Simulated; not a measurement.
Starting geometry of a relaxation: Al2H4O5 (intended: SMILES [OH][Al]([OH])[O][Al]([OH])[OH]), bond O6-H10 stretched by 0.9 A.

```xyz
11

O     -3.1465     0.3298    -0.2349
Al    -1.4919    -0.4852    -0.2923
O     -1.5046    -2.3009    -0.6339
O     -0.2594     0.1001     0.9506
Al     1.3398     0.5088     0.1222
O      2.8283    -0.3734     0.7035
O      1.5523     2.2926    -0.3135
H     -3.0382     1.2866    -0.4701
H     -1.4271    -2.7518     0.2504
H      3.6855    -1.3885    -0.6352
H      1.4617     2.7819     0.5533
```
Charge 0, spin multiplicity 1.

**Question.** Does this structure survive relaxation with PBE0/def2-TZVP, restricted as run, and what comes out?

**Answer.** After 26 energy evaluations the energy has fallen by 7.81 eV and the intended bonds are there. Against the start: Newly counted as bonds: O6–H10 (1.89 → 0.96 Å). The end point (Cs): very flat minimum (lowest mode 17 cm⁻¹; its symmetry is not resolved).

Final geometry:
```xyz
11

O     -3.1948     0.1810    -0.2122
Al    -1.6707    -0.5412    -0.1309
O     -1.6429    -2.2289    -0.1816
O     -0.2688     0.3847    -0.0065
Al     1.3950     0.5470     0.1131
O      2.3338    -0.8597     0.1481
O      2.1752     2.0445     0.1988
H     -3.3011     1.1299    -0.1893
H     -0.8168    -2.7083    -0.1388
H      3.2867    -0.8246     0.2156
H      1.7043     2.8756     0.1838
```

Bonds are judged by distance (1.2 times the sum of covalent radii, 1.32 for bridging hydrogen, 1.5 where pieces are held stiffly; atoms across a flat four-ring of two O, N, S or halogen bridges, and doubly bridged s-block atoms, are not joined).

The first relaxation and Hessian took roughly 16 core-minutes.
